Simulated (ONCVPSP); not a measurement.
**How hard is this Nd ONCV potential?**

```
Element                 : Nd
Generator               : ONCVPSP 4.0.1
Type                    : optimised norm-conserving Vanderbilt (ONCV)
Functional              : PBE
Relativity              : scalar-relativistic
Frozen core             : [Kr] 4d10
Valence charge          : 14
Reference configuration : 4f4 5s2 5p6 (charge +2)
Partial waves           : 5s: rc 2.35 bohr, ncon 4, nbas 8, qcut 3.9 1/bohr, 1 projector; 5p: rc 2.20 bohr, ncon 4, nbas 8, qcut 8 1/bohr, 3 projectors, debl 2.1 Ha; d scattering state at 0.25 Ha: rc 2.00 bohr, ncon 4, nbas 9, qcut 4.5 1/bohr, 2 projectors, debl 0.5 Ha; 4f: rc 1.00 bohr, ncon 4, nbas 9, qcut 16.9 1/bohr, 2 projectors, debl 0.7 Ha
Local potential         : polynomial inside 0.80 bohr (lpopt 1, dvloc0 0 Ha)
Core correction         : Teter function, fcfact 4, rcfact 1.1
```

In the d channel the program set the typed energies aside and used 0.050, 0.550 Ha.

Problem. For each optimised wave give the share of its norm inside rc, the residual kinetic energy above qcut (Ha) and the cutoffs (Ha) for errors of 10, 1, 0.1 and 0.01 mHa per electron.

Solution.

```csv
wave,norm inside rc,residual KE,10 mHa,1 mHa,0.1 mHa,0.01 mHa
5s,0.949,3.0e-04,2.7,6.5,18.5,32.8
5p,0.812,8.5e-09,11.0,16.0,19.9,23.1
p projector 2,0.091,6.7e-09,10.5,16.2,20.6,24.2
p projector 3,0.105,1.6e-08,13.6,19.1,22.7,25.6
d projector 1,0.143,2.3e-05,4.8,6.7,8.4,25.1
d projector 2,0.185,4.2e-05,5.5,7.3,9.3,62.5
4f,0.561,6.8e-06,101.5,117.5,129.7,141.4
f projector 2,0.053,1.0e-06,84.0,104.9,120.7,132.5
```

The occupied waves need 117 Ha and 130 Ha for 1 and 0.1 mHa. Note: ghosts flagged at negative energy: s at -295.2 eV; GHOST(+) flagged for p at 43.3 eV, d at 91.9 eV. A true bound ghost makes a file unfit for plane-wave use. 3 of 4 tests not solved or not reliable.

Run time: the ONCVPSP run behind this took 5.1 s (wall time) on one thread (processor not recorded).
